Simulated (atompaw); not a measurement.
**LDA (PW92) PAW (atompaw) dataset for Re, scalar-relativistic all-electron reference.**

Re, PAW, made with atompaw 4.2.0.5 (LDA (PW92), scalar-relativistic). Core [Kr] 4d10, reference 4f14 5s2 5p6 5d5 6s2 6p0. Waves: 5s (bound): rc 1.50 bohr; 6s (bound): rc 2.15 bohr; 5p (bound): rc 1.90 bohr; 6p (bound, empty): rc 2.15 bohr; 5d (bound): rc 2.15 bohr; 5d channel at 0.95 Ry: rc 2.15 bohr; 4f (bound): rc 1.10 bohr; 4f channel at -2.75 Ry: rc 1.10 bohr. Local part: bessel scheme, radius 1.95 bohr. Core correction: smooth core density matched at 1.30 bohr. Augmentation charge: besselshape compensation charge, radius 2.10 bohr; PAW radius 2.15 bohr; waves and projectors: custom rrkj vanderbiltortho.

(1) Estimate the cutoffs (Ry, on a coarse ladder) from which the occupation-weighted sum of valence levels, in a spherical-Bessel basis at the reference potential, stays within 10 and 1 mRy of its value at 400 Ry.

(2) What does a ghost test show?

(3) Is the overlap operator S = 1 + Σ q|β⟩⟨β| positive definite (Bessel basis up to 400 Ry)?

(4) Which valence shell sets the plane-wave cutoff?

Answers

(1) 180 Ry and 260 Ry.

(2) No extra level below or beside the all-electron valence levels (s, p, d, f tested).

(3) Yes: its lowest eigenvalue is 0.09 (p channel).

(4) 4f: its level needs 160 Ry to come within 1 mRy, against 30 Ry for 5s.

Time and hardware: the atompaw run behind this needed 24 s of wall time on one thread (processor not recorded).
